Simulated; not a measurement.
Coupled-cluster diagnostics for GeH3(NHEt) (C2H9GeN).

Geometry of the singlet (r2SCAN-D4/def2-SVP):

```xyz
13

Ge   -0.957    1.930    0.280
H    -0.916    2.727    1.591
H    -0.221    2.669   -0.847
H    -2.432    1.723   -0.151
N    -0.038    0.366    0.584
C     0.065   -0.627   -0.476
C     1.128   -1.668   -0.156
H    -0.267   -0.067    1.479
H    -0.898   -1.142   -0.693
H     0.339   -0.101   -1.409
H     2.103   -1.185    0.011
H     1.228   -2.400   -0.973
H     0.867   -2.226    0.760
```

Correlated methods freeze 12 core orbitals; core or outer-core shells of Ge are correlated, in sets that lack core-valence functions.

Question: Estimate the CCSD(T) correlation energy, the shares of MP2 and (T), T1 and the reference's ⟨S²⟩ for: charge 0, singlet, own geometry in def2-TZVP; and the rough time on 4 threads of Intel Xeon 6975P-C on a shared host.

Answer: 
```
                          state      basis  correlation (eV)  MP2 share (%)  (T) share (%)     T1  ⟨S²⟩ (pure)  wall time
charge 0, singlet, own geometry  def2-TZVP           -24.098           91.3            3.5  0.011  0.00 (0.00)       18 s
```
Customary marks for T1 are 0.02 (closed shells), 0.045 (open shells) and about 0.05 (3d metals). T1 stays under 0.02 throughout.
